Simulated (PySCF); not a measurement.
Isomers of C5H12Si, from PBE0-D3(BJ)/def2-SVP geometry optimisation, gas phase (PySCF). One conformer each, no zero-point energy, no frequencies.

Problem. Which is lowest in electronic energy at this level?
A. `[CH2:1]1[CH2:2][CH2:3][SiH2:4][CH2:5][CH2:6]1` with C6–C1–C2–C3 -64°, C1–C2–C3–Si4 55°, C2–C3–Si4–C5 -45°, C3–Si4–C5–C6 45°: A = 3620, B = 2929, C = 1816 MHz, dipole 0.82 D
B. `[CH2:1]=[CH:2][CH2:3][CH2:4][CH2:5][SiH3:6]` with C1–C2–C3–C4 121°, C2–C3–C4–C5 179°, C3–C4–C5–Si6 178°: A = 11271, B = 856.8, C = 840.4 MHz, dipole 0.65 D
C. `[CH3:1]/[CH:2]=[C:3](\[CH3:4])[CH2:5][SiH3:6]` with C2–C3–C5–Si6 -100°: A = 5139, B = 1405, C = 1278 MHz, dipole 0.79 D
D. `[CH3:1][C:2]([CH3:3])=[CH:4][CH2:5][SiH3:6]` with C2–C4–C5–Si6 -95°: A = 5297, B = 1346, C = 1257 MHz, dipole 0.84 D

Solution. A. That is `C1CC[SiH2]CC1`, 25.7 kcal/mol below the next.

```
          SMILES                                  mapped SMILES      E (Eh)  relative (kcal/mol)  relative (kJ/mol)  dipole (D)
   C1CC[SiH2]CC1  [CH2:1]1[CH2:2][CH2:3][SiH2:4][CH2:5][CH2:6]1  -486.68118                  0.0                0.0        0.82
  CC(C)=CC[SiH3]    [CH3:1][C:2]([CH3:3])=[CH:4][CH2:5][SiH3:6]  -486.64027                 25.7              107.4        0.84
C/C=C(\C)C[SiH3]  [CH3:1]/[CH:2]=[C:3](\[CH3:4])[CH2:5][SiH3:6]  -486.63795                 27.1              113.5        0.79
    C=CCCC[SiH3]    [CH2:1]=[CH:2][CH2:3][CH2:4][CH2:5][SiH3:6]  -486.62991                 32.2              134.6        0.65
```

As drawn, the highest has a C=C bond outside aromatic rings, which the lowest lacks.

Run times: 4 timed runs behind this (PBE0-D3(BJ)/def2-SVP geometry optimisation; inputs of 18 atoms) took 42 s to 2.5 min of wall time each, on one thread of various Intel Xeon processors (where recorded). Some hosts were shared with other jobs, which can slow a run.
